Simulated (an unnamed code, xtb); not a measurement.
## Isomers of CHF3OSi in order of energy

9 gas-phase structures of CHF3OSi, found in a search over its isomers (lower ones may exist). Each was relaxed with GFN2-xTB; where two conformers were screened, the lower at r2SCAN-D4/def2-SVP is listed:

A. `[CH]O[Si](F)(F)F`, a triplet
B. a singlet given by its coordinates
C. `[CH]O[Si](F)(F)F`, a singlet
D. `F[C]O[SiH](F)F`, a singlet
E. `F[C@@H]1O[Si]1(F)F`, a singlet
F. `F[Si]OC(F)F`, a singlet
G. `O=[Si](F)C(F)F`, a singlet
H. `O=C[Si](F)(F)F`, a singlet
I. `O=C(F)[SiH](F)F`, a singlet

B (Å):

```xyz
7

C    -1.2432    1.1607    2.1590
F    -1.6813   -0.0645    1.8401
F    -1.4754    1.6179   -1.3154
F    -1.0726    3.8348   -0.4137
O    -1.0945    2.0158    1.2697
Si   -0.4995    2.3459   -0.2707
H    -0.8606    1.2340    3.1660
```

Close contacts (Å): C1–F2 1.34, C1–O5 1.24, F3–Si6 1.60, F4–Si6 1.60, O5–Si6 1.68, C1–H7 1.08.

Q: Which do you expect lowest at r2SCAN-D4/def2-SVP, and how would the others follow?

A: Calculated order at r2SCAN-D4/def2-SVP: H (0.0), I (23.6), E (40.4), A (43.2), C (43.8), D (53.0), F (53.8), B (64.7), G (75.4) kcal/mol. Less than 1 kcal/mol parts A and C; D and F, so the order within those pairs means little.

Energies above the lowest of each column, in kcal/mol; the last columns are at PBE0-D3(BJ)/def2-SVP geometries and were run for some of them only (a dash: not run or not comparable):

```json
{"structure": "H", "GFN2-xTB": "0.0", "HF/STO-3G": "0.0", "r2SCAN-D4/def2-SVP": "0.0", "PBE0-D3(BJ)/def2-SVP": "0.0", "CCSD(T)/def2-SVP + ΔMP2/def2-TZVPP": "0.0"}
{"structure": "I", "GFN2-xTB": "15.4", "HF/STO-3G": "6.3", "r2SCAN-D4/def2-SVP": "23.6", "PBE0-D3(BJ)/def2-SVP": "23.5", "CCSD(T)/def2-SVP + ΔMP2/def2-TZVPP": "32.3"}
{"structure": "E", "GFN2-xTB": "26.3", "HF/STO-3G": "29.5", "r2SCAN-D4/def2-SVP": "40.4", "PBE0-D3(BJ)/def2-SVP": "–", "CCSD(T)/def2-SVP + ΔMP2/def2-TZVPP": "–"}
{"structure": "A", "GFN2-xTB": "–", "HF/STO-3G": "32.7", "r2SCAN-D4/def2-SVP": "43.2", "PBE0-D3(BJ)/def2-SVP": "–", "CCSD(T)/def2-SVP + ΔMP2/def2-TZVPP": "–"}
{"structure": "C", "GFN2-xTB": "18.5", "HF/STO-3G": "40.0", "r2SCAN-D4/def2-SVP": "43.8", "PBE0-D3(BJ)/def2-SVP": "–", "CCSD(T)/def2-SVP + ΔMP2/def2-TZVPP": "–"}
{"structure": "D", "GFN2-xTB": "20.6", "HF/STO-3G": "20.3", "r2SCAN-D4/def2-SVP": "53.0", "PBE0-D3(BJ)/def2-SVP": "–", "CCSD(T)/def2-SVP + ΔMP2/def2-TZVPP": "–"}
{"structure": "F", "GFN2-xTB": "28.4", "HF/STO-3G": "4.7", "r2SCAN-D4/def2-SVP": "53.8", "PBE0-D3(BJ)/def2-SVP": "–", "CCSD(T)/def2-SVP + ΔMP2/def2-TZVPP": "–"}
{"structure": "B", "GFN2-xTB": "39.3", "HF/STO-3G": "58.0", "r2SCAN-D4/def2-SVP": "64.7", "PBE0-D3(BJ)/def2-SVP": "–", "CCSD(T)/def2-SVP + ΔMP2/def2-TZVPP": "–"}
{"structure": "G", "GFN2-xTB": "25.7", "HF/STO-3G": "63.7", "r2SCAN-D4/def2-SVP": "75.4", "PBE0-D3(BJ)/def2-SVP": "–", "CCSD(T)/def2-SVP + ΔMP2/def2-TZVPP": "–"}
```

Every level run on H puts it lowest or level with the lowest. Some further structures that were screened fall inside this span and aren't listed. Flexible structures stand in one conformer each, not always the lowest. Frequencies (PBE0-D3(BJ)/def2-SVP) were run for H, I alone. The ΔMP2 step shifts differences by up to 5.2 kcal/mol, which makes them less sure. GFN2-xTB has no spin polarisation and isn't compared across spin states. Open shells are spin-unrestricted. ΔMP2 is the change of the MP2 energy from the smaller to the larger basis.

Over these structures GFN2-xTB departs from r2SCAN-D4/def2-SVP by 11.4 kcal/mol on average once a common shift is removed. The r2SCAN-D4/def2-SVP energy: about 5.3 s on a shared host (unnamed code).

Hardware for the timed runs behind this: one thread of AMD EPYC (Zen 3). The machines were shared with other jobs. The unnamed code was a development build.
